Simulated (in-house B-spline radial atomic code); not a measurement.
The outermost shell (largest non-relativistic mean radius) with and without relativity; Dirac values are averaged over j. Computed with a B-spline radial code for spherical atoms: non-relativistic Hartree-Fock and Dirac-Hartree-Fock, averages of the configuration (point nuclei without relativity, finite nuclei with it).

For ions that NIST doesn't list, the configuration is carried over from the isoelectronic series.

```tsv
ion	configuration	outermost shell	radius non-relativistic (bohr)	radius Dirac (bohr)	radius change (%)	level non-relativistic (eV)	level Dirac (eV)	spin-orbit splitting (eV)
P+	[Ne] 3s2 3p2	3p	2.1466	2.1463	-0.013099	-18.917	-18.904	0.064047
Sn+	[Kr] 4d10 5s2 5p1	5p	2.9727	2.9437	-0.97456	-13.810	-13.832	0.5219
Ce+	[Xe] 4f1 5d2	5d	2.7888	2.8734	3.0326	-10.688	-10.27	0.13596
Eu+	[Xe] 4f7 6s1	?	?	?	?	?	?	?
Np+	[Rn] 5f4 6d1 7s1	7s	4.5001	3.8993	-13.35	-9.569	-11.254	-
Fm+	[Rn] 5f12 7s1	?	?	?	?	?	?	?
Fl+	[Rn] 5f14 6d10 7s2 7p1	7p	3.4295	3.1717	-7.5182	-12.317	-13.181	5.2775
```

Question: Fill in the row of Eu+.

Answer: outermost shell: 6s; radius non-relativistic (bohr): 4.3049; radius Dirac (bohr): 4.0876; radius change (%): -5.047; level non-relativistic (eV): -9.889; level Dirac (eV): -10.422.

Question: Fill in the row of Fm+.

Answer: outermost shell: 7s; radius non-relativistic (bohr): 4.3993; radius Dirac (bohr): 3.7005; radius change (%): -15.883; level non-relativistic (eV): -9.698; level Dirac (eV): -11.617.

Time and hardware: 14 timed runs behind this took 0.04 to 2.7 s of wall time each (median 0.55 s), on one thread (processor not recorded).
